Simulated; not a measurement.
Someone proposes this structure and relaxes it. [B(OH)4]−, start shape: tetrahedral.

```xyz
9

B     -0.0477     0.0000     0.0674
O     -0.0477     0.0000     1.6301
H     -0.9268     0.0000     2.0400
O      1.4256     0.0000    -0.4535
H      2.1052     0.0000     0.2387
O     -0.7843     1.2759    -0.4535
H     -0.4700     1.6106    -1.3079
O     -0.7843    -1.2759    -0.4535
H     -0.4700    -1.6106    -1.3079
```
Charge -1, spin multiplicity 1.

### Question
What does the optimisation end at, by PBE-D3(BJ)/def2-TZVPD, restricted as run?

### Answer
After 17 energy evaluations the energy has fallen by 12.3 kcal/mol and the intended bonds are there, in a shape that is tetrahedral. The end point (Cs): first-order saddle, 111i cm⁻¹. The lowest imaginary mode moves mainly H7, H9, H3, H5. The symmetry of the start probably held the run here.
Displaced along the imaginary mode, the structure relaxes by a further 0.14 kcal/mol and now the bonds are those of the previous point, in a shape that is tetrahedral (now against before: another conformation, H–O–B–O torsions 14/17/30/45/72/88° against 0/48/59/68°). The end point (C1): minimum.

Final geometry:
```xyz
9

B     -0.0933    -0.0334    -0.1623
O      0.0154    -0.1616     1.3479
H     -0.7871     0.2552     1.6981
O      1.3258     0.0378    -0.6488
H      1.8483     0.2094     0.1507
O     -0.8555     1.1881    -0.5408
H     -0.1768     1.8391    -0.7743
O     -0.8218    -1.1793    -0.7487
H     -0.4551    -1.9693    -0.3220
```

Another start of this set ends 1.35 kcal/mol lower at this level (tetrahedral; that end against this one: another conformation, H–O–B–O torsions 32/86° against 14/17/30/45/72/88°; S4). Bonds are judged by distance (1.2 times the sum of covalent radii, 1.32 for bridging hydrogen, 1.5 where pieces are held stiffly; atoms across a flat four-ring of two O, N, S or halogen bridges, and doubly bridged s-block atoms, are not joined).
